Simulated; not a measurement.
The numbers below are computed, except where a source is named.
Species: the nobelium ion No+. Configuration: [Rn] 5f14 7s1.

Level of theory: non-relativistic Kohn-Sham, exchange-only PBE, spin-polarised, spherical densities, point nucleus; open shells are filled with parallel spins first (spin-orbit coupling, left out, can overturn this in heavy ions); relativity is left out, which matters for an element this heavy (a radial shooting solver on a logarithmic mesh with Libxc functionals).

Energy parts (eV):
total: -892201.30
kinetic: 892201.30
electron-nucleus: -2117748.65
Hartree: 347225.95
exchange: -13879.91

Orbitals (lengths in bohr, moments of r in powers of bohr; <r^-3> diverges for s and p1/2; r(max) is where P^2 peaks):
| orbital | occ. | eigenvalue (eV) | r(max) | <r^-3> | <r> |
|---|---|---|---|---|---|
| 1s up | 1 | -124465.1 | 0.009840 | - | 0.01481 |
| 1s down | 1 | -124465.1 | 0.009840 | - | 0.01481 |
| 2s up | 1 | -22037.61 | 0.05309 | - | 0.06176 |
| 2s down | 1 | -22037.60 | 0.05309 | - | 0.06176 |
| 2p up | 3 | -21396.88 | 0.04103 | 38840 | 0.05201 |
| 2p down | 3 | -21396.87 | 0.04103 | 38840 | 0.05201 |
| 3s up | 1 | -5736.735 | 0.1426 | - | 0.1525 |
| 3s down | 1 | -5736.734 | 0.1426 | - | 0.1525 |
| 3p up | 3 | -5415.851 | 0.1333 | 8992 | 0.1443 |
| 3p down | 3 | -5415.850 | 0.1333 | 8992 | 0.1443 |
| 3d up | 5 | -4816.161 | 0.1034 | 1656 | 0.1245 |
| 3d down | 5 | -4816.160 | 0.1034 | 1656 | 0.1245 |
| 4s up | 1 | -1519.286 | 0.3068 | - | 0.3196 |
| 4s down | 1 | -1519.282 | 0.3068 | - | 0.3196 |
| 4p up | 3 | -1365.602 | 0.3026 | 2443 | 0.3173 |
| 4p down | 3 | -1365.598 | 0.3026 | 2443 | 0.3173 |
| 4d up | 5 | -1077.535 | 0.2887 | 419.1 | 0.3101 |
| 4d down | 5 | -1077.531 | 0.2887 | 419.1 | 0.3101 |
| 4f up | 7 | -673.8602 | 0.2400 | 114.3 | 0.2905 |
| 4f down | 7 | -673.8576 | 0.2400 | 114.3 | 0.2905 |
| 5s up | 1 | -331.4887 | 0.6140 | - | 0.6426 |
| 5s down | 1 | -331.4852 | 0.6140 | - | 0.6426 |
| 5p up | 3 | -268.0837 | 0.6276 | 631.7 | 0.6641 |
| 5p down | 3 | -268.0796 | 0.6276 | 631.7 | 0.6641 |
| 5d up | 5 | -155.0505 | 0.6598 | 92.80 | 0.7213 |
| 5d down | 5 | -155.0438 | 0.6598 | 92.81 | 0.7213 |
| 6s up | 1 | -45.1822 | 1.331 | - | 1.489 |
| 6s down | 1 | -45.1098 | 1.331 | - | 1.486 |
| 6p up | 3 | -28.3788 | 1.464 | 83.25 | 1.698 |
| 6p down | 3 | -28.2480 | 1.463 | 83.98 | 1.690 |
| 5f up | 7 | -20.4544 | 0.7564 | 14.66 | 0.9731 |
| 5f down | 7 | -20.4280 | 0.7563 | 14.68 | 0.9716 |
| 7s up | 1 | -7.9397 | 3.666 | - | 4.170 |

The highest occupied level is 7s up at -7.940 eV. The electron density at the nucleus is 7.686e+05 e/bohr^3. The density falls to 0.001 e/bohr^3 at r = 4.59 bohr.

Cost: the run behind this took 0.51 s of wall time on one thread (processor not recorded).
